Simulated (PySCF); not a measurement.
Input for PySCF:
```python
from pyscf import gto, scf, dft

mol = gto.M(
    atom='''
P     0.00459430    0.11426259    0.00271176
H    -1.02918573   -0.81790435    0.01890316
H     0.96027116   -0.89603443   -0.05957955
''',
    basis='cc-pvtz',
    spin=1,
    verbose=3,
)

mf = dft.UKS(mol)
mf.xc = 'b3lyp'
mf = mf.density_fit(auxbasis='def2-universal-jkfit')
mf.kernel()
```

Question: Estimate the nuclear repulsion energy that DF-B3LYP/cc-pVTZ (PySCF) returns for this input.

Answer: 11.6696 Eh

Question: Predict the number of basis functions from DF-B3LYP/cc-pVTZ.

Answer: 62

Question: What is the computed dipole moment (DF-B3LYP/cc-pVTZ)?

Answer: 0.62 D

Question: Estimate the total energy that DF-B3LYP/cc-pVTZ returns for this input.

Answer: -342.5403 Eh

Question: What is the computed Mulliken (on the basis functions themselves) charges in atom order (DF-B3LYP/cc-pVTZ)?

Answer: P1 -0.07, H2 0.04, H3 0.04

These values belong to the state on which the SCF converged, which isn't shown to be the lowest.
